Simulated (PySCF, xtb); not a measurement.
C3H10O2Si, SMILES CCO[Si@@H](C)O. One conformer was computed; it need not be the lowest.

Harmonic wavenumbers (cm⁻¹) from GFN2-xTB (xtb) at its own minimum, in rising order: 27, 85, 95, 122, 155, 212, 241, 262, 304, 363, 678, 688, 724, 765, 805, 828, 829, 865, 928, 1000, 1098, 1147, 1158, 1267, 1348, 1380, 1400, 1477, 1486, 1491, 1495, 1496, 2203, 2885, 2912, 3028, 3034, 3044, 3045, 3049, 3063, 3669.

Question: What does PBE0-D3(BJ)/def2-SVP (PySCF) give at its own minimum? (An estimate is asked for; the answer gives what the named calculation found.)

Answer: 32, 48, 118, 143, 211, 215, 270, 286, 346, 388, 662, 718, 746, 776, 813, 839, 853, 913, 957, 992, 1122, 1173, 1193, 1268, 1311, 1376, 1422, 1425, 1428, 1452, 1474, 1502, 2196, 2998, 3043, 3060, 3061, 3163, 3165, 3165, 3172, 3936. Paired by order, the mean absolute difference is 44 cm⁻¹ and the zero-point energies are 80.3 and 82.1 kcal/mol.
